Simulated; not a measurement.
Consider the cleavage of the Al–B bond: `B[SiH2][B](O)[AlH2]` + `CB[TeH]` → `CB[Te][AlH2]` + `B[SiH2]BO`.

Calculated with an electronic-structure code (gas phase, PBE0-D4/def2-TZVP geometries, no zero-point term in ΔE). CCSD(T)/CBS adds triple-zeta CCSD(T) − MP2 to the extrapolated MP2 energy (def2 sets, frozen cores). Functionals use def2-TZVPP. B3LYP here is the variant with VWN-RPA as its local correlation; programs differ in this. def2 core potentials past Kr. For Te outer-core shells are correlated without core-valence functions, which leaves a few kJ/mol of doubt a bond. One conformer a species, not always the lowest.

| level | ΔE (kJ/mol) | difference from CCSD(T)/CBS |
| --- | --- | --- |
| PBE0-D4 | -138.1 | 16.4 |
| B3LYP-D4 | -145.1 | 9.4 |
| ωB97X-V | -153.4 | 1.1 |
| ωB97M-V | -150.3 | 4.2 |
| MP2/def2-TZVPP | -168.7 | -14.2 |
| SCS-MP2/def2-TZVPP | -168.8 | -14.3 |
| HF/def2-QZVPP | -189.3 | -34.8 |
| SCS-MP2/def2-QZVPP | -170.6 | -16.1 |
| HF/CBS(def2) | -189.2 | -34.7 |
| MP2/CBS(def2) | -171.9 | -17.4 |
| CCSD(T)/CBS | -154.5 | 0 |

Largest T1 diagnostic among the species: 0.020, so the coupled-cluster value is less sure than usual.

From PBE to PBE0 (25 % exact exchange), in def2-TZVPP and without D4, ΔE moves by −17.4 kJ/mol. In def2-TZVPP, CCSD(T) changes the Hartree–Fock value by +38.4 kJ/mol (the triples alone add +6.0 kJ/mol) and MP2 changes it by +21.1 kJ/mol.

CCSD(T)/CBS has its own doubt, a few kJ/mol and more with outer-core shells, so smaller differences from it don't rank the levels.

Wall-clock times of runs on species here (8 to 12 atoms): PBE0-D4/def2-TZVPP single point (4 runs), 2.1 to 3.3 s each; wB97X-V/def2-TZVPP single point (4 runs), 6 to 9 s each; MP2/def2-QZVPP single point (4 runs), 15 to 22 s each; PBE0-D4/def2-TZVP vibrational analysis (3 runs), 81 s to 2.7 min each. They ran on 2 to 4 threads of various Arm Neoverse and Intel Xeon processors (where recorded). Some hosts were shared, so the times are rough. The program was a development build.
